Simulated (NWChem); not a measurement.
```json
[
 {"": "A", "SMILES": "[Cl][In]([Cl])[SeH]", "formula": "InHSeCl2", "geometry optimised at": "PBE0/def2-SVP"},
 {"": "B", "SMILES": "[OH2]->[Mg](<-[OH2])([Cl])[Cl]", "formula": "MgH4O2Cl2", "geometry optimised at": "PBE0/def2-SVP"},
 {"": "C", "SMILES": "[F][In]([I])[I]", "formula": "InI2F", "geometry optimised at": "PBE0/def2-SVP"},
 {"": "D", "SMILES": "C(C)CC#N", "formula": "C4H7N", "geometry optimised at": "PBE-D3(BJ)/def2-SVP"}
]
```

Task: Rank by dipole moment, lowest first, as NWChem gives it at B3PW91/def2-SVP; def2 core potentials past Kr. Flexible species stand in one conformer each, which need not be the lowest.

Result: C (1.71 D), A (2.12 D), D (4.06 D), B (4.65 D)
